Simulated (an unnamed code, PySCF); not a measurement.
System: lithium atom, Li, charge 0, multiplicity 2.

Wanted: ionisation energy to the singlet, in eV. Set-up: UHF or UKS for open shells; 6-31G* and kin with 6d, 5d where marked; each state is the SCF solution reached for its charge and spin; non-relativistic; no spin-orbit coupling.

```csv
species,coefficient,"E at M06-2X/6-31G* (5d) (PySCF), Eh","E at B3LYP/def2-TZVPD (unnamed code), Eh"
"charge 1, singlet",+1,-7.28102,-7.28604
"charge 0, doublet",-1,-7.47951,-7.49280
```

Measured values: NIST ASD by pymatgen's periodic table; they hold spin-orbit and core effects.  Value to compare with, the measured value: 5.39 eV. 1 Eh = 27.2114 eV.

Q: Work the quantity out at each level, and compare with the measured value.

A: 
- M06-2X/6-31G* (5d): the sum of coefficient times E is 0.19849 Eh, or 5.401 eV. Result: 5.40 eV. Its error against the measured value is 0.01 eV.
- B3LYP/def2-TZVPD: the sum of coefficient times E is 0.20676 Eh, or 5.626 eV. Result: 5.63 eV. Its error against the measured value is 0.24 eV.

The unnamed code is an electronic-structure program.
